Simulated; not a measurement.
Reactions of AlClH₂O, SMILES `[OH][AlH][Cl]`.

Gas-phase electronic energies from the program, PBE0-D4/def2-TZVP geometries. CCSD(T)/CBS adds triple-zeta CCSD(T) − MP2 to the extrapolated MP2 energy (def2 sets, frozen cores). Small cases extrapolate CCSD(T) itself. Functionals use def2-TZVPP. Elements past krypton have def2 core potentials. For Br, Ga, I outer-core shells are correlated without core-valence functions, which leaves a few kJ/mol of doubt a bond. Scalar relativity is left out up to krypton. One conformer a species, not always the lowest.

```csv
reaction,B2PLYP (kcal/mol)
`[OH][AlH][Cl]` + `OCCBF` → `O[CH2][Al]([OH])[Cl]` + `CBF`,-3.9
`[OH][AlH][Cl]` + `FC(F)(Br)I` → `[OH][AlH][I]` + `FC(F)(Cl)Br`,3.7
`[OH][AlH][Cl]` + `FC(F)(Cl)C[SiH3]` → `[SiH3][CH2][AlH][Cl]` + `OC(F)(F)Cl`,33.6
`[OH][AlH][Cl]` + `CO/C=C/F` → `C[O][Al]([OH])[Cl]` + `C=CF`,-47.0
`[OH][AlH][Cl]` + HI → `[OH][AlH][I]` + HCl,3.4
`[OH][AlH][Cl]` + `N[SiH3]` → `[SiH3][NH][AlH][Cl]` + H₂O,9.8
`[OH][AlH][Cl]` + `NCF` → `N[CH](F)[AlH][OH]` + HCl,48.6
`[OH][AlH][Cl]` + NH₃ → `[NH2][AlH][OH]` + HCl,18.3
`[OH][AlH][Cl]` + `C=C[Si](F)(F)[SiH3]` → `C=[CH][AlH][Cl]` + `O[Si](F)(F)[SiH3]`,4.8
`[OH][AlH][Cl]` + `O=[C](S)[GaH2]` → `O=[C](S)[AlH][OH]` + `[Cl][GaH2]`,7.3
```

**Question.** Give the CCSD(T)/CBS values in the same order. (An estimate is asked.)

**Answer.** The calculation gave: -3.1, 3.6, 33.9, -47.4, 2.1, 7.6, 48.1, 18.8, 4.6, 8.0 kcal/mol.

Largest T1 diagnostic: 0.017, for `O=[C](S)[AlH][OH]`.

Extrapolated directly: `[OH][AlH][Cl]` + NH₃ → `[NH2][AlH][OH]` + HCl.

Wall times of runs on species here (2 to 12 atoms): PBE0-D4/def2-TZVPP single point (28 runs), 0.2 to 8.5 s each on 2 to 4 threads, plus one NVIDIA H100 GPU for one of the runs; PBE0-D4/def2-TZVP vibrational analysis (22 runs), 0.8 s to 5.2 min each on 2 to 4 threads, plus one NVIDIA H100 GPU for one of the runs. They ran on various AMD EPYC, Arm Neoverse and Intel Xeon processors (where recorded). Some hosts and some GPUs were shared, so the times are rough. The program was a development build.
